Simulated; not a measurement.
`C[SiH](F)[ZnH]` + `FCC1CO1` → `[ZnH][CH2]C1CO1` + `C[SiH](F)F`  (formal exchange of groups at a Zn–Si bond)

Calculated with an electronic-structure code (gas phase, PBE0-D4/def2-TZVP geometries, no zero-point term in ΔE). CCSD(T)/CBS is the MP2 limit (def2-TZVPP, def2-QZVPP) plus CCSD(T) − MP2 in def2-TZVPP, frozen cores. Scalar relativity is left out up to krypton. One conformer a species, not always the lowest.

| species | CCSD(T)/def2-TZVPP energy (Eh) |
| --- | --- |
| `C[SiH](F)[ZnH]` | -2208.16123 |
| `FCC1CO1` | -291.92611 |
| `[ZnH][CH2]C1CO1` | -1971.04864 |
| `C[SiH](F)F` | -529.13024 |

Task: Work out ΔE.

Result: ΔE = (-1971.04864) + (-529.13024) − (-2208.16123) − (-291.92611) = -0.09154 Eh = -57.4 kcal/mol. CCSD(T)/CBS gives -57.5 kcal/mol.

Largest T1 diagnostic among the species: 0.014.

The D4 term adds −1.1 kcal/mol with B3LYP and −0.5 kcal/mol with PBE0; it sums over pairs of atoms, weighted by their polarisabilities, and B3LYP, whose exchange is more repulsive, gets the larger term. In def2-TZVPP, CCSD(T) changes the Hartree–Fock value by −4.7 kcal/mol (the triples alone add −0.6 kcal/mol) and MP2 changes it by −9.1 kcal/mol. From PBE to PBE0 (25 % exact exchange), in def2-TZVPP and without D4, ΔE moves by −1.8 kcal/mol.

B3LYP here is the variant with VWN-RPA as its local correlation; programs differ in this.

Wall times of runs on species here (8 to 11 atoms): PBE0-D4/def2-TZVPP single point (4 runs), 1.9 to 9.5 s each on 2 to 4 threads, plus one NVIDIA H100 GPU for one of the runs; PBE0-D4/def2-TZVP vibrational analysis (2 runs), 2.1 to 4.1 min each on 2 to 4 threads. They ran on various AMD EPYC, Arm Neoverse and Intel Xeon processors. The hosts and some GPUs were shared, and the program was a development build.
